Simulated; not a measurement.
Results of a calculation; reference values are marked as such.
C, 6 electrons, occupied as [He] 2s2 2p2 (the NIST ground configuration). Code: a radial shooting solver on a logarithmic mesh with Libxc functionals. Model: Dirac Kohn-Sham, PBEsol, spin-unpolarised, spherical densities, finite nucleus; open shells are shared between the two j in proportion to 2j + 1; Fermi nuclear charge, rms radius 2.4702 fm.

Unscreened Slater integrals over Kohn-Sham orbitals (hartree). Large and small components are both included.

integral,value
"F0(2p3/2,2p3/2)",0.51812
"F2(2p3/2,2p3/2)",0.22948
"F0(2p3/2,2p1/2)",0.51833
"G2(2p3/2,2p1/2)",0.22953
"F0(2p3/2,2s1/2)",0.54535
"G1(2p3/2,2s1/2)",0.33244
"F0(2p3/2,1s1/2)",0.75894
"G1(2p3/2,1s1/2)",0.066919
"F0(2p1/2,2p1/2)",0.51853
"F0(2p1/2,2s1/2)",0.54557
"G1(2p1/2,2s1/2)",0.33255
"F0(2p1/2,1s1/2)",0.75958
"G1(2p1/2,1s1/2)",0.067034
"F0(2s1/2,2s1/2)",0.57781
"F0(2s1/2,1s1/2)",0.82194
"G0(2s1/2,1s1/2)",0.056746
"F0(1s1/2,1s1/2)",3.4789

Time and hardware: the run behind this took 0.04 s of wall time on one thread (processor not recorded).
